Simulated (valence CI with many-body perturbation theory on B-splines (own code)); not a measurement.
# Questions on Mc XXXV

Level of theory: valence CI with perturbative core correlation (CI+MBPT): three valence electrons over a frozen Dirac-Fock core [Xe] 4f14 5d10, radial functions for each j: 8 s, 8 p, 9 d, 9 f, 6 g, 3 h, 2 i, with the one-electron correlation potential Σ1 (screened to all orders), the two-electron term Σ2, the three-electron term Σ3, Breit, model QED; selected single and double excitations, second order for the rest, scaled by the run's own slope (own B-spline code, finite nucleus).

The last digits are not significant, and no measured levels were compared; by estimate large intervals hold to a few tenths of a per cent, small ones and those within an open d or f shell to about a per cent. The start configuration was taken from a lighter ion of the sequence.

Levels are named by their leading jj configuration (3d3/2^4 stands for four electrons in 3d with j = 3/2), which in mixed levels can hold well under half, so a name can repeat and another be missing.

Rates and lifetimes use the calculated energies. Strong lines usually hold to 10 to 20 %, long lifetimes can be off by a factor of two.

What is the ground level?

(5f5/2^3) J=9/2, composition 59 % 5f3 4I° + 33 % 5f3 2H° + 6 % 5f3 2G°, g = 0.815.

Where does the other parity begin?

At (5f5/2^2 6s) J=7/2, 191350 cm⁻¹.

Name the longest-lived excited levels whose lifetime is computed, and their main decay.

(5f5/2^3) J=5/2 at 47650 cm⁻¹ lives 209 ms, mostly by M1 to (5f5/2^3) J=3/2; (5f5/2^2 5f7/2) J=15/2 at 119530 cm⁻¹ lives 40.9 ms, mostly by M1 to (5f5/2^2 5f7/2) J=13/2; (5f5/2^2 5f7/2) J=13/2 at 105050 cm⁻¹ lives 3.54 ms, mostly by M1 to (5f5/2^2 5f7/2) J=11/2. The lifetime of (5f5/2^3) J=3/2 is too uncertain to give, and may be longer.

What is the ionisation energy?

1024.4 eV.

How well does LS coupling describe the low levels?

Among the lowest 20 levels the leading LS term, summed over configurations, holds 50 % on average. For single configurations the figures are 50 % in LS and 95 % in jj coupling. Terms mix most in the J = 9/2 level at 93891 cm⁻¹, where the leading one holds 35 %.

The calculation behind this took 2.9 min (wall time) on one thread of Intel Xeon at 2.3 GHz. The host was shared with other jobs.
